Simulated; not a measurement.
Calculated with an electronic-structure code (gas phase, PBE0-D4/def2-TZVP geometries, no zero-point term in ΔE). CBS: MP2 limit from def2 TZ/QZ plus the TZ coupled-cluster correction, frozen cores. This one scheme is used for every species. Functionals use def2-TZVPP. HSE06 is defined as in plane-wave codes. For Ge outer-core shells are correlated without core-valence functions, which leaves a few kJ/mol of doubt a bond. Scalar relativity is left out up to krypton. Each species was taken in one conformer, which may not be the lowest.

Reaction (ligand exchange at a Ge–C bond): `C=[C](Cl)[GeH3]` + `NBS` → `NB[S][GeH3]` + `C=CCl`

`C=[C](Cl)[GeH3]`:

Z-matrix (Å, degrees):
```
Ge
C 1 1.950
H 1 1.534 2 109.1
H 1 1.536 2 107.8 3 120.2
H 1 1.534 2 109.1 3 -119.6
Cl 2 1.738 1 114.9 3 59.5
C 2 1.325 1 124.8 3 -120.6
H 7 1.084 2 119.8 1 0.0
H 7 1.085 2 122.3 1 180.0
```

`NBS`:

Cartesian coordinates in Å:
```
N 0.017 -0.998 0.627
B -0.255 0.193 -0.039
S 1.053 1.020 -0.990
H 0.913 -1.456 0.625
H -0.684 -1.480 1.162
H -1.348 0.669 0.016
H 0.304 2.053 -1.401
```

`NB[S][GeH3]`:

Z-matrix (Å, degrees):
```
Ge
S 1 2.222
H 1 1.536 2 110.0
H 1 1.535 2 106.1 3 -119.4
H 1 1.536 2 110.0 3 121.3
B 2 1.820 1 98.9 3 -60.5
N 6 1.391 2 119.8 1 180.0
H 6 1.197 2 121.0 1 -0.0
H 7 1.006 6 123.8 2 -0.0
H 7 1.005 6 122.2 2 180.0
```

`C=CCl`:

```xyz
6

C     0.481   -0.384    0.408
C    -0.306    0.427   -0.274
Cl   -1.611   -0.121   -1.254
H     0.353   -1.458    0.393
H     1.284    0.032    1.004
H    -0.201    1.504   -0.277
```

```tsv
level	ΔE (kJ/mol)	difference from CCSD(T)/CBS
PBE-QIDH	-58.5	-5.1
BLYP	-56.4	-3.0
r2SCANh	-59.1	-5.7
HSE06	-60.1	-6.7
BHLYP	-60.0	-6.6
CCSD/def2-SVP	-51.5	1.9
HF/def2-TZVPP	-62.9	-9.5
MP2/def2-TZVPP	-54.0	-0.6
SCS-MP2/def2-QZVPP	-54.3	-0.9
MP2/CBS(def2)	-54.5	-1.1
CCSD(T)/CBS	-53.4	0
```

What do rigid-rotor, harmonic-oscillator terms from PBE0-D4/def2-TZVP frequencies (298.15 K, 1 bar) make of the CCSD(T)/CBS value? (Best estimate.)

Computed: ΔZPE = +6.4 kJ/mol, ΔH = -46.6 kJ/mol, ΔS = 8 J/(mol·K), ΔG = -49.0 kJ/mol.

Largest T1 diagnostic among the species: 0.012.

Leaving LDA and LC-ωPBE aside and taking each functional with its dispersion term where it has one, the values, not all of them listed here, spread over 5.5 kJ/mol, from r2SCAN0-D4 to BLYP-D4. LDA lies +5.2 kJ/mol from PBE without D4. From BLYP to BHLYP (50 % exact exchange), in def2-TZVPP and without D4, ΔE moves by −3.6 kJ/mol. In def2-TZVPP, CCSD(T) changes the Hartree–Fock value by +10.0 kJ/mol (the triples alone add +0.7 kJ/mol) and MP2 changes it by +8.9 kJ/mol.

CCSD(T)/CBS has its own doubt, a few kJ/mol and more with outer-core shells, so smaller differences from it don't rank the levels.

Wall-clock times of runs on species here (6 to 10 atoms): BLYP-D4/def2-TZVPP single point (4 runs), 0.45 to 1.5 s each; PBE0-D4/def2-TZVPP single point (4 runs), 0.6 to 2.2 s each; r2SCAN0-D4/def2-TZVPP single point (4 runs), 0.95 to 6 s each; MP2/def2-QZVPP single point (3 runs), 9.5 to 14 s each; CCSD(T)/def2-TZVPP single point (4 runs), 4.2 to 56 s each; PBE0-D4/def2-TZVP vibrational analysis (4 runs), 15 to 95 s each. They ran on 2 to 4 threads of various Intel Xeon processors (where recorded). Some hosts were shared, and the program was a development build.
